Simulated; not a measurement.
The numbers below are computed, except where a source is named.
U38+, configuration [Kr] 4d10 4f8. Level of theory: scalar-relativistic Kohn-Sham, r2SCAN, spin-polarised, spherical densities, finite nucleus; open shells are filled with parallel spins first (spin-orbit coupling, left out, can overturn this in heavy ions); meta-GGA in the generalised Kohn-Sham scheme; Fermi nuclear charge, rms radius 5.8571 fm (a radial shooting solver on a logarithmic mesh with Libxc functionals). Some entries of the table are withheld. Estimate them.

| orbital | occ. | eigenvalue (eV) | <r> (bohr) | r(max) (bohr) |
|---|---|---|---|---|
| 1s down | 1 | -117478.5 | 0.01366 | 0.008129 |
| 1s up | 1 | -117478.5 | 0.01366 | 0.008129 |
| 2s up | 1 | -23154.05 | 0.05731 | 0.04829 |
| 2s down | 1 | -23153.87 | 0.05730 | 0.04829 |
| 2p up | 3 | -19486.10 | 0.05339 | 0.04126 |
| 2p down | 3 | -19485.86 | 0.05338 | 0.04126 |
| 3s up | 1 | -6901.813 | 0.1474 | 0.1365 |
| 3s down | 1 | -6889.847 | 0.1472 | 0.1364 |
| 3p up | 3 | -5877.684 | 0.1515 | 0.1391 |
| 3p down | 3 | -5865.047 | 0.1512 | 0.1390 |
| 3d up | 5 | -4989.115 | 0.1378 | 0.1139 |
| 3d down | 5 | -4979.452 | 0.1375 | 0.1137 |
| 4s up | 1 | -2716.647 | 0.3107 | 0.2995 |
| 4s down | 1 | -2700.470 | 0.3113 | 0.2998 |
| 4p up | 3 | -2365.703 | 0.3301 | 0.3177 |
| 4p down | 3 | -2350.840 | 0.3309 | 0.3180 |
| 4d up | 5 | -2018.832 | 0.3352 | 0.3171 |
| 4d down | 5 | -2003.669 | 0.3363 | 0.3175 |
| 4f up | 7 | -1670.288 | 0.3170 | (1) |
| 4f down | 1 | -1652.059 | 0.3183 | (2) |

Answer. 
(1) 4f up r(max) (bohr): 0.2683
(2) 4f down r(max) (bohr): 0.2691

The calculation behind this took 0.17 s of wall time on one thread (processor not recorded).
